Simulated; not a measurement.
Molecular dynamics of H10CO5

input.yaml

```yaml
accuracy: low
crystal:
  lattice:
    - [5.251171, 0.0, 0.0]
    - [0.0, 5.251171, 0.0]
    - [0.0, 0.0, 5.251171]
  atoms:
    - { symbol: O, position: [0.16570935, 0.52358983, 0.97383179] }
    - { symbol: H, position: [0.15725009, 0.46869016, 0.79246889] }
    - { symbol: H, position: [0.06338578, 0.39445561, 1.06695275] }
    - { symbol: O, position: [0.40748075, 0.85127795, 0.59696729] }
    - { symbol: H, position: [0.50702505, 0.73415878, 0.48822252] }
    - { symbol: H, position: [0.49323363, 0.8581999, 0.76241443] }
    - { symbol: O, position: [0.1343623, 0.2726813, 0.48669434] }
    - { symbol: H, position: [0.2846484, 0.36358061, 0.42041062] }
    - { symbol: H, position: [0.21315412, 0.10417264, 0.51970385] }
    - { symbol: O, position: [0.59503541, 0.47920454, 0.27704525] }
    - { symbol: H, position: [0.48233381, 0.47774064, 0.12685593] }
    - { symbol: H, position: [0.68500988, 0.31621312, 0.28257671] }
    - { symbol: O, position: [0.73927716, 0.98672284, 1.04847013] }
    - { symbol: C, position: [0.93072727, 0.95435173, 0.91866759] }
    - { symbol: H, position: [1.12608544, 0.98975743, 1.00160051] }
    - { symbol: H, position: [0.91750957, 0.89119763, 0.71467481] }
basis:
  ecutwfc: 420.0
kpoints:
  mp_grid: { grid: [1, 1, 1] }
hamiltonian:
  xc: pbe
  dispersion: d3bj
scf:
  occupations: { method: fermi_dirac, width: 0.02 }
  lower_state_search: "off"
md:
  timestep: 0.5
  n_steps: 300
  ensemble: nvt_langevin
  temperature: 350.0
  initial_velocities: maxwell_boltzmann
  seed: 907114
  friction: 0.02
```

Command:

```bash
$ dft run input.yaml --threads 1 --pin off --max-ram 3072MiB --backend cpu --events-out ev --progress --plain --runs-dir out
```

It starts from a partly relaxed structure (largest force component 0.65 eV/Å).

Output, in part (step lines):

```
md step     0: t =     0.00 fs  T =   328.1 K  F+E_penalty+E_count = -3248.30499895 eV  E_kin = 0.678615 eV  (9 SCF iters)
md step     1: t =     0.50 fs  T =   317.5 K  F+E_penalty+E_count = -3248.29359955 eV  E_kin = 0.656560 eV  (8 SCF iters)
md step     2: t =     1.00 fs  T =   309.6 K  F+E_penalty+E_count = -3248.25537805 eV  E_kin = 0.640378 eV  (8 SCF iters)
md step     3: t =     1.50 fs  T =   274.3 K  F+E_penalty+E_count = -3248.20021249 eV  E_kin = 0.567375 eV  (8 SCF iters)
md step     4: t =     2.00 fs  T =   256.4 K  F+E_penalty+E_count = -3248.14445073 eV  E_kin = 0.530339 eV  (8 SCF iters)
md step     5: t =     2.50 fs  T =   258.3 K  F+E_penalty+E_count = -3248.10109070 eV  E_kin = 0.534282 eV  (6 SCF iters)
md step     6: t =     3.00 fs  T =   230.6 K  F+E_penalty+E_count = -3248.08151227 eV  E_kin = 0.476910 eV  (6 SCF iters)
md step     7: t =     3.50 fs  T =   238.6 K  F+E_penalty+E_count = -3248.09152516 eV  E_kin = 0.493482 eV  (6 SCF iters)
[... lines left out ...]
md step   299: t =   149.50 fs  T =   472.9 K  F+E_penalty+E_count = -3248.05224558 eV  E_kin = 0.978001 eV  (6 SCF iters)
md step   300: t =   150.00 fs  T =   487.0 K  F+E_penalty+E_count = -3248.08147908 eV  E_kin = 1.007267 eV  (8 SCF iters)
```

The steps, from the saved trajectory:

```csv
time (fs),T (K),potential energy less start (eV)
0.0,328,0.000
5.0,251,0.148
10.0,292,0.164
15.0,243,0.350
20.0,180,0.484
25.0,315,0.316
30.0,318,0.340
35.0,265,0.450
40.0,335,0.335
45.0,321,0.389
50.0,325,0.437
55.0,454,0.346
60.0,344,0.617
65.0,336,0.773
70.0,394,0.591
75.0,415,0.583
80.0,386,0.644
85.0,337,0.803
90.0,316,0.789
95.0,356,0.669
100.0,381,0.604
105.0,385,0.589
110.0,376,0.522
115.0,310,0.572
120.0,412,0.419
125.0,477,0.345
130.0,307,0.606
135.0,354,0.452
140.0,351,0.418
145.0,359,0.463
150.0,487,0.224
```

All steps were run. A run of 0.15 ps of so small a system gives no equilibrium averages. Limits of this set-up: coarse k mesh, low accuracy level.

Mean squared displacements from the first frame to the last, about the centre of mass: O 0.14 Å², H 0.25 Å², C 0.02 Å².

Last frame:

```xyz
16
Lattice="5.2512 0.0000 0.0000 0.0000 5.2512 0.0000 0.0000 0.0000 5.2512" Properties=species:S:1:pos:R:3
O 0.476 2.775 5.417
H 0.651 2.430 4.473
H -0.391 2.433 5.716
O 2.445 4.301 3.608
H 2.902 3.717 2.973
H 2.976 4.418 4.399
O 1.105 1.252 3.218
H 1.712 1.818 2.623
H 1.629 0.480 3.416
O 2.927 2.237 1.533
H 2.245 2.596 0.912
H 3.191 1.401 1.130
O 3.983 5.071 5.922
C 5.011 4.995 5.276
H 5.984 5.121 5.674
H 4.992 4.921 4.167
```

The run took 2.8 min on 1 thread of Arm Neoverse V2, with other jobs on the host, peak memory 0.28 GiB.
